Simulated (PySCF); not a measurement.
## Mt(92+): ionisation energy

Mt(92+) [Ne] 3s2 3p5 (2P) → Mt(93+) [Ne] 3s2 3p4 (3P), as a difference of total energies. Calculation: PySCF 2.14, in an even-tempered Gaussian basis (16 s from 38 bohr⁻², ratio 2.5; 13 p from 49 bohr⁻², ratio 2.5; 4 d from 190 bohr⁻², ratio 2.7; 4 f from 290 bohr⁻², ratio 2.7); the spin-free X2C one-electron Hamiltonian (Gaussian nucleus). Correlated levels: outer shells: 1s2 frozen; virtual orbitals above 40 to 60 times the deepest correlated orbital energy dropped. The calculations carry no spin-orbit coupling.

| method | ionisation energy (eV) |
| --- | --- |
| UHF | 15414.8 |
| MP2 (outer shells) | 15416.4 |
| SCS-MP2 (outer shells) | 15416.3 |
| CCSD (outer shells) | 15416.4 |
| CCSD(T) (outer shells) | 15416.4 |

Spin-orbit coupling is strong in these open shells (close to jj coupling). The scalar numbers leave it out and a first-order estimate fails, so it can dominate the gap to the real levels.

Breit and QED terms and the two-electron picture change are absent.

For comparison: 14700 ± 400 eV (theoretical estimate listed by NIST; NIST Atomic Spectra Database, ionization energies).
